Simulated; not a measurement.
# Molecular dynamics of CH10AlNSi2

The input (input.yaml):

```yaml
crystal:
  periodic: [false, false, false]
  atoms:
    - { symbol: "N", position_ang: [-2.582641, 0.151691, 0.514783] }
    - { symbol: Al, position_ang: [-1.933636, -0.957928, -0.756619] }
    - { symbol: Si, position_ang: [0.501036, -1.040724, -1.147096] }
    - { symbol: C, position_ang: [1.601642, -0.420577, 0.328918] }
    - { symbol: Si, position_ang: [1.358073, 1.435774, 0.754115] }
    - { symbol: H, position_ang: [-3.575745, 0.236433, 0.734177] }
    - { symbol: H, position_ang: [-2.010298, 0.773719, 1.086812] }
    - { symbol: H, position_ang: [-3.046722, -1.829033, -1.544806] }
    - { symbol: H, position_ang: [0.868219, -0.209454, -2.371402] }
    - { symbol: H, position_ang: [0.925371, -2.463631, -1.493379] }
    - { symbol: H, position_ang: [1.38087, -1.027354, 1.225542] }
    - { symbol: H, position_ang: [2.661928, -0.590852, 0.066884] }
    - { symbol: H, position_ang: [2.349156, 1.910746, 1.79987] }
    - { symbol: H, position_ang: [-0.033699, 1.679143, 1.31134] }
    - { symbol: H, position_ang: [1.514745, 2.301347, -0.479639] }
basis:
  gaussian: { orbitals: "6-31G" }
hamiltonian:
  xc: pbe
  dispersion: d4
md:
  timestep: 0.5
  n_steps: 100
  ensemble: nvt_langevin
  temperature: 500.0
  initial_velocities: maxwell_boltzmann
  seed: 463067
  friction: 0.05
scf:
  lower_state_search: "off"
```

Launched with:

```bash
$ dft run input.yaml --threads 1 --pin off --max-ram 2048MiB --backend cpu --events-out ev --progress --plain --runs-dir out
```

It starts from a relaxed structure.

Output, in part (step lines, the closing report, with atoms numbered from 0):

```
md step     0: t =     0.00 fs  T =   466.7 K  F+E_penalty+E_count = -25023.87722607 eV  E_kin = 0.904820 eV  (16 SCF iters)
[... lines left out ...]
Total energy: -25023.06674598 eV, -919.5807416710 hartree
Atom 0 at    -2.419918     0.023457     0.685986 Å, force     1.498386     2.327439     1.701443 eV/Å
Atom 1 at    -1.782015    -1.164159    -0.487995 Å, force    -1.153980    -1.026146    -0.836754 eV/Å
Atom 2 at     0.547965    -1.040250    -1.143909 Å, force    -1.679326     0.087664    -0.532642 eV/Å
Atom 3 at     1.563885    -0.463942     0.318843 Å, force     0.409026     1.266623    -1.296211 eV/Å
Atom 4 at     1.386199     1.389669     0.737445 Å, force     0.100893     0.545576    -1.522181 eV/Å
Atom 5 at    -3.349000    -0.003778     1.110275 Å, force    -0.030598     0.092267    -0.130429 eV/Å
Atom 6 at    -1.808336     0.832753     1.134106 Å, force    -1.599082    -2.095442    -1.116390 eV/Å
Atom 7 at    -3.055941    -2.119045    -1.178085 Å, force     0.781261     0.458863     0.462321 eV/Å
Atom 8 at     0.380646    -0.029685    -2.299426 Å, force     0.547673    -0.133783     0.194061 eV/Å
Atom 9 at     1.117287    -2.317448    -1.640420 Å, force     0.196887    -0.425456    -0.376339 eV/Å
Atom 10 at     1.338584    -0.989738     1.219939 Å, force    -0.000257    -0.904972     0.822842 eV/Å
Atom 11 at     2.553988    -0.667099    -0.095839 Å, force     0.799897     0.030887     0.779658 eV/Å
Atom 12 at     2.206883     1.517110     1.954173 Å, force    -0.081670     0.496079     0.908339 eV/Å
Atom 13 at    -0.071141     1.848318     0.599596 Å, force     0.150853    -0.151906     0.683502 eV/Å
Atom 14 at     1.982259     2.384400    -0.299449 Å, force     0.060038    -0.567695     0.258782 eV/Å
Dipole moment:     0.202164     0.130832     0.399810 e Å
```

The steps, from the saved trajectory:

```json
{"time (fs)": "0", "T (K)": "467", "potential energy less start (eV)": "0.000"}
{"time (fs)": "1.5", "T (K)": "457", "potential energy less start (eV)": "0.151"}
{"time (fs)": "3", "T (K)": "363", "potential energy less start (eV)": "0.329"}
{"time (fs)": "4.5", "T (K)": "324", "potential energy less start (eV)": "0.355"}
{"time (fs)": "6", "T (K)": "308", "potential energy less start (eV)": "0.404"}
{"time (fs)": "7.5", "T (K)": "350", "potential energy less start (eV)": "0.456"}
{"time (fs)": "9", "T (K)": "363", "potential energy less start (eV)": "0.452"}
{"time (fs)": "10.5", "T (K)": "363", "potential energy less start (eV)": "0.588"}
{"time (fs)": "12", "T (K)": "299", "potential energy less start (eV)": "0.679"}
{"time (fs)": "13.5", "T (K)": "380", "potential energy less start (eV)": "0.651"}
{"time (fs)": "15", "T (K)": "410", "potential energy less start (eV)": "0.566"}
{"time (fs)": "16.5", "T (K)": "394", "potential energy less start (eV)": "0.528"}
{"time (fs)": "18", "T (K)": "423", "potential energy less start (eV)": "0.427"}
{"time (fs)": "19.5", "T (K)": "377", "potential energy less start (eV)": "0.480"}
{"time (fs)": "21", "T (K)": "464", "potential energy less start (eV)": "0.514"}
{"time (fs)": "22.5", "T (K)": "419", "potential energy less start (eV)": "0.544"}
{"time (fs)": "24", "T (K)": "479", "potential energy less start (eV)": "0.547"}
{"time (fs)": "25.5", "T (K)": "379", "potential energy less start (eV)": "0.670"}
{"time (fs)": "27", "T (K)": "472", "potential energy less start (eV)": "0.612"}
{"time (fs)": "28.5", "T (K)": "518", "potential energy less start (eV)": "0.683"}
{"time (fs)": "30", "T (K)": "420", "potential energy less start (eV)": "0.888"}
{"time (fs)": "31.5", "T (K)": "422", "potential energy less start (eV)": "0.899"}
{"time (fs)": "33", "T (K)": "530", "potential energy less start (eV)": "0.728"}
{"time (fs)": "34.5", "T (K)": "563", "potential energy less start (eV)": "0.719"}
{"time (fs)": "36", "T (K)": "598", "potential energy less start (eV)": "0.762"}
{"time (fs)": "37.5", "T (K)": "531", "potential energy less start (eV)": "0.627"}
{"time (fs)": "39", "T (K)": "454", "potential energy less start (eV)": "0.701"}
{"time (fs)": "40.5", "T (K)": "372", "potential energy less start (eV)": "0.827"}
{"time (fs)": "42", "T (K)": "466", "potential energy less start (eV)": "0.766"}
{"time (fs)": "43.5", "T (K)": "588", "potential energy less start (eV)": "0.684"}
{"time (fs)": "45", "T (K)": "639", "potential energy less start (eV)": "0.683"}
{"time (fs)": "46.5", "T (K)": "693", "potential energy less start (eV)": "0.623"}
{"time (fs)": "48", "T (K)": "743", "potential energy less start (eV)": "0.622"}
{"time (fs)": "49.5", "T (K)": "619", "potential energy less start (eV)": "0.751"}
```

The run went to its last step. A run of 0.05 ps of so small a system gives no equilibrium averages. Limits of this set-up: no polarisation functions.

The same pairs are bonded in the first frame and the last. Pairs count as bonded within 1.25 times the sum of covalent radii (0.12 Å more for H–H).

Last frame:

```xyz
15
Properties=species:S:1:pos:R:3
N -2.420 0.024 0.686
Al -1.782 -1.164 -0.488
Si 0.548 -1.040 -1.144
C 1.564 -0.464 0.319
Si 1.386 1.390 0.737
H -3.349 -0.004 1.110
H -1.808 0.833 1.134
H -3.056 -2.119 -1.178
H 0.381 -0.030 -2.299
H 1.117 -2.317 -1.640
H 1.339 -0.990 1.220
H 2.554 -0.667 -0.096
H 2.207 1.517 1.954
H -0.071 1.848 0.600
H 1.982 2.384 -0.299
```

Run time: 8 min on 1 thread of Arm Neoverse V1, with other jobs on the host, peak memory 0.14 GiB.
